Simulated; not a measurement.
The numbers below are computed, except where a source is named.
These are the eigenvalues of the occupied orbitals of an atom or ion with whole-number occupations (hartree). Code: a radial shooting solver on a logarithmic mesh with Libxc functionals. Model: scalar-relativistic Kohn-Sham, BLYP, spin-polarised, spherical densities, finite nucleus; Fermi nuclear charge, rms radius of each element as measured or else 0.836 A^(1/3) + 0.57 fm.

| orbital | eigenvalue |
|---|---|
| 1s down | -6091.574 |
| 1s up | -6091.574 |
| 2s up | -1208.902 |
| 2s down | -1208.898 |
| 2p up | -942.7519 |
| 2p down | -942.7478 |
| 3s up | -320.0267 |
| 3s down | -320.0096 |
| 3p up | -248.3603 |
| 3p down | -248.3416 |
| 3d up | -199.5459 |
| 3d down | -199.5294 |
| 4s up | -89.57020 |
| 4s down | -89.55695 |
| 4p up | -66.31184 |
| 4p down | -66.30079 |
| 4d up | -47.71253 |
| 4d down | -47.69980 |
| 4f up | -29.66031 |
| 4f down | -29.64204 |
| 5s up | -23.06783 |
| 5s down | -23.01634 |
| 5p up | -15.44688 |
| 5p down | -15.38609 |
| 5d up | -8.84563 |
| 5d down | -8.78064 |
| 6s up | -4.87620 |
| 6s down | -4.80426 |
| 6p up | -2.90963 |
| 6p down | -2.82892 |
| 5f up | -2.75205 |
| 5f down | -2.68223 |
| 6d up | -1.32632 |
| 7s up | -1.25178 |
| 7s down | -1.19819 |

Which element is it, and in what charge state? The configuration may be excited. Open shells, if any, are filled with parallel spins first.

Answer. Z = 106, seaborgium, charge +3: Sg3+ in [Rn] 5f12 6d3 7s2. The list shows which subshells hold electrons but not how many an open one holds; the 1s level, -6091.6 hartree, gives Z - s = 110.4 by -(Z - s)^2/2, which with screening and relativity narrows Z to a few neighbours, and the depths of the outer levels then fix element, charge and occupations together.

Cost: the run behind this needed 0.36 s on one thread (processor not recorded).
